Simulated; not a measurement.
Consider the atomization: `[SiH3]C[AsH][SiH3]` → As• + C• + 9 H• + 2 Si•.

Isolated molecules relaxed with PBE0-D4/def2-TZVP; ΔE leaves out vibrations. CCSD(T)/CBS adds triple-zeta CCSD(T) − MP2 to the extrapolated MP2 energy (def2 sets, frozen cores). This one scheme is used for every species, atoms too. DFT in def2-TZVPP. B3LYP here is the variant with VWN-RPA as its local correlation; programs differ in this. Open shells (•) are unrestricted, without spin–orbit coupling. Spin–orbit coupling would lower the free atoms: a little for C, Si. Bonds to As are less sure, by a few kJ/mol each and by 10 to 20 or more in all where they break to atoms, as the def2 sets lack core-valence functions. Scalar relativity is left out up to krypton. One conformer a species, not always the lowest.

`[SiH3]C[AsH][SiH3]`:

Cartesian coordinates in Å:
```
Si 2.287 -0.411 0.594
C 0.529 0.231 0.618
As -0.745 -1.123 -0.089
Si -2.439 0.410 -0.686
H 3.217 0.571 1.216
H 2.372 -1.693 1.342
H 2.716 -0.650 -0.810
H 0.225 0.430 1.649
H 0.461 1.168 0.061
H -0.184 -1.145 -1.507
H -3.456 -0.264 -1.537
H -1.890 1.588 -1.412
H -3.093 0.888 0.561
```

```json
{"level": "B3LYP-D4", "ΔE (kJ/mol)": "3966.3"}
{"level": "HF/def2-TZVPP", "ΔE (kJ/mol)": "2941.6"}
```

What does CCSD(T)/CBS give? (Best estimate.)

The program gave: +3960.7 kJ/mol. The listed levels differ from it by 5.6, -1019.1 kJ/mol.

Largest T1 diagnostic among the species: 0.012.

The D4 term adds +51.8 kJ/mol with B3LYP and +27.3 kJ/mol with PBE0; it sums over pairs of atoms, weighted by their polarisabilities, and B3LYP, whose exchange is more repulsive, gets the larger term. From PBE to PBE0 (25 % exact exchange), in def2-TZVPP and without D4, ΔE moves by −13.4 kJ/mol: exact exchange takes away binding that semilocal exchange gives to molecules. In def2-TZVPP, CCSD(T) changes the Hartree–Fock value by +924.0 kJ/mol (the triples alone add +41.3 kJ/mol) and MP2 changes it by +887.5 kJ/mol; breaking electron pairs costs correlation energy, which Hartree–Fock lacks.

For atomizations the MP2-based limit and the directly extrapolated one differ by several kJ/mol either way, and by 10 to 25 for some Ge, Se and Sn compounds, so smaller differences from it don't rank the levels.

Wall-clock times of runs on species here (13 atoms): PBE0-D4/def2-TZVPP single point, 6 s; B3LYP-D4/def2-TZVPP single point, 9 s; PBE0-D4/def2-TZVP relaxation, 89 s; CCSD(T)/def2-TZVPP single point, 6.6 min. They ran on 4 threads of Arm Neoverse V1. The hosts were shared, and the program was a development build.
